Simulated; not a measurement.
Fractional charge and spin in the 6p shell of thorium: the spin-up occupation runs from 2 to 3 and the spin-down occupation from 2 to 3; the fullest corner is Th2+, [Hg] 5f(up 0.5, down 0.5) 6d(up 0.5, down 0.5) 6p(up 3, down 3). All-electron calculation, scalar-relativistic Kohn-Sham, LDA (Slater exchange, Perdew-Wang correlation), spin-polarised, spherical densities, finite nucleus; Fermi nuclear charge, rms radius of each element as measured or else 0.836 A^(1/3) + 0.57 fm. Program: a radial shooting solver on a logarithmic mesh with Libxc functionals. Energy (eV) minus the two flat planes that join the four corners (they meet along the diagonal where the two added fractions sum to one electron); zero is where a piecewise linear energy would lie.

\begin{tabular}{lrrrrr}
down \ up & 2 & 2.25 & 2.5 & 2.75 & 3 \\ \hline
2 & 0.000 & -1.038 & -1.378 & -1.030 & 0.000 \\
2.25 & -1.038 & -1.337 & -0.949 & 0.118 & -0.975 \\
2.5 & -1.378 & -0.949 & 0.158 & -0.898 & -1.293 \\
2.75 & -1.030 & 0.118 & -0.898 & -1.255 & -0.964 \\
3 & 0.000 & -0.975 & -1.293 & -0.964 & 0.000 \\
\end{tabular}

Corners above the fullest one (they belong to Th3+ and the next ion): (up 3, down 2) 39.249 eV, (up 2, down 3) 39.249 eV, (up 2, down 2) 89.825 eV. With half an added electron in each spin the energy lies 0.158 eV from the planes, and with half an added electron in spin up alone -1.378 eV. The planes are only a guide here: the flat-plane condition holds for ground states with one frontier orbital, while this shell lies below other occupied shells, so the corners above the fullest one are inner-hole states and not the ground states of those ions.

Run times: 15 timed runs behind this needed 0.3 to 0.34 s of wall time each (median 0.32 s), on one thread of AMD EPYC 7R43. The hosts were shared, so the times are rough.
